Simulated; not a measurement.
Relaxation path of O3Si3 (start arrangement: trigonal prism, atoms in the order Si-O-Si-O-Si-O). Calculation: PBE-D3(BJ)/def2-TZVP, restricted.

```xyz
6

Si     1.0706     0.0000     0.9272
O      1.0706     0.0000    -0.9272
Si    -0.5353     0.9272     0.9272
O     -0.5353     0.9272    -0.9272
Si    -0.5353    -0.9272     0.9272
O     -0.5353    -0.9272    -0.9272
```
Charge 0, spin multiplicity 1.

Energy above the end point at the optimiser's evaluations (trial steps that it rejected included):

```
evaluation | kcal/mol
        1 | ############################## 403.38
        4 | ########## 138.22
        7 | ### 47.00
        9 | ## 33.13
       12 | ## 21.03
       15 |  5.58
       18 |  3.50
       21 |  0.30
       24 |  0.02
       26 |  0.00
       29 |  0.00
       32 |  0.00
```

Distances along the way (Å):

```tsv
evaluation	Si1–Si5	Si1–O6
1	1.85	2.62
7	2.78	2.38
13	3.40	2.23
19	3.02	1.77
25	3.00	1.75
32	3.00	1.75
```

Outcome: the atoms rearrange to a network that is planar, 6 bonds (2 O with 1 neighbour, 1 O with 2 neighbours, 1 Si with 2 neighbours, 2 Si with 3 neighbours); minimum (Cs). The multiplicity was held at 1; other spin states were not compared, and one may lie lower. Another start of this set ends 76.3 kcal/mol lower at this level (planar, 6 bonds (3 O with 2 neighbours, 3 Si with 2 neighbours); D3h).
